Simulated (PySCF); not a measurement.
Bonding in `CCCO[C@@H](C)OC(F)(F)F`

C₆H₁₁F₃O₂.
Atom-mapped SMILES: `[CH3:1][CH2:2][CH2:3][O:4][C@@H:5]([CH3:6])[O:7][C:8]([F:9])([F:10])[F:11]` (hydrogens: H12, H13, H14 on C1; H15, H16 on C2; H17, H18 on C3; H19 on C5; H20, H21, H22 on C6)

Cartesian coordinates in Å at the GFN2-xTB level; atoms count from 1:
```xyz
22
C6H11F3O2 angstrom
C      3.0288   -0.4525    0.5049
C      2.1216   -1.2047   -0.4604
C      0.6484   -0.9920   -0.1362
O      0.3227    0.3722   -0.3994
C     -0.9041    0.7806    0.0230
C     -1.0284    2.2839   -0.1445
O     -1.9402    0.1365   -0.8115
C     -2.9214   -0.4499   -0.1794
F     -2.5347   -1.4758    0.6117
F     -3.6086    0.3696    0.6458
F     -3.7981   -0.9465   -1.0425
H      2.7965    0.6084    0.4794
H      2.8918   -0.8153    1.5213
H      4.0712   -0.5879    0.2287
H      2.3000   -0.8571   -1.4780
H      2.3313   -2.2744   -0.4173
H      0.4474   -1.2172    0.9212
H      0.0222   -1.6449   -0.7562
H     -1.1039    0.4699    1.0649
H     -2.0075    2.6181    0.1853
H     -0.2563    2.7678    0.4454
H     -0.8890    2.5307   -1.1924
```

Bond orders from the PBE0/pcSseg-1 density (PySCF). The structure is a single GFN2-xTB conformer in the gas phase; no vibrational or solvent corrections.

(1) Where do the orders between heavy atoms depart from those drawn in the SMILES?

(2) Set the Mayer orders of the bonds between heavy atoms beside their lengths.

## Answers

(1) The largest departure is 0.256, at C5–O7 (drawn single, 0.744). Drawn single, order above 1.12: O7–C8 (1.168). Drawn single, order below 0.88: C3–O4 (0.861) and C5–O7 (0.744).

(2) 
```
  bond  drawn as  length (Å)  Mayer order
 C1–C2    single       1.523        1.051
 C2–C3    single       1.523        1.054
 C3–O4    single       1.427        0.861
 O4–C5    single       1.360        1.044
 C5–C6    single       1.518        1.050
 C5–O7    single       1.478        0.744
 O7–C8    single       1.306        1.168
 C8–F9    single       1.352        0.977
C8–F10    single       1.351        0.983
C8–F11    single       1.327        1.059
```

By pair of heavy elements: C–C: all 3 within 0.02 of one another (1.050 to 1.054). C–O: lowest C5–O7 (0.744, 1.478 Å), highest O7–C8 (1.168, 1.306 Å). C–F: lowest C8–F9 (0.977, 1.352 Å), highest C8–F11 (1.059, 1.327 Å).

And the bonds to hydrogen?

C–H: 0.93 to 0.97 (11 bonds).

Sum the orders of all bonds at each heavy atom with more than one neighbour and set the sums beside the valence in the SMILES.

C1 3.952 (drawn 4), C2 3.999 (drawn 4), C3 3.798 (drawn 4), O4 1.905 (drawn 2), C5 3.768 (drawn 4), C6 3.914 (drawn 4), O7 1.912 (drawn 2), C8 4.187 (drawn 4). Orders between atoms that aren't bonded are not in these sums.

The Mayer order sums products of elements of PS (density times overlap matrix) between the two atoms' basis functions, so it depends on the basis set.

Cost: the PBE0/pcSseg-1 NMR shielding run behind this (22 atoms in its input) needed 46 s of wall time on one thread (processor not recorded).
